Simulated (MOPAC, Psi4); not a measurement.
Conformational energy of SMILES [SiH3]CCl. Scanned: dihedral H4–Si1–C2–Cl3; all other coordinates were relaxed at B3LYP-D3(BJ)/def2-SVP. Heavy atoms are numbered in the order of the SMILES [SiH3]CCl, hydrogens after them in the order of the atoms that carry them; the mirror image has the same energies with the sign of each dihedral reversed.

PM7, restricted, heats of formation // B3LYP-D3(BJ)/def2-SVP (MOPAC); MP2/cc-pVTZ = Psi4 with DF-MP2 (frozen core)/cc-pVTZ // B3LYP-D3(BJ)/def2-SVP.

Energies relative to the lowest point of each profile, in kcal/mol:

```csv
φ / °,PM7
0,1.79
10,1.67
20,1.34
30,0.89
40,0.45
50,0.13
60,0.00
70,0.10
80,0.41
90,0.85
100,1.31
110,1.65
```

**Question.** Predict the corresponding MP2/cc-pVTZ column.

**Answer.** 0: 2.50; 10: 2.34; 20: 1.88; 30: 1.26; 40: 0.64; 50: 0.18; 60: 0.00; 70: 0.16; 80: 0.60; 90: 1.21; 100: 1.84; 110: 2.31 (kcal/mol).
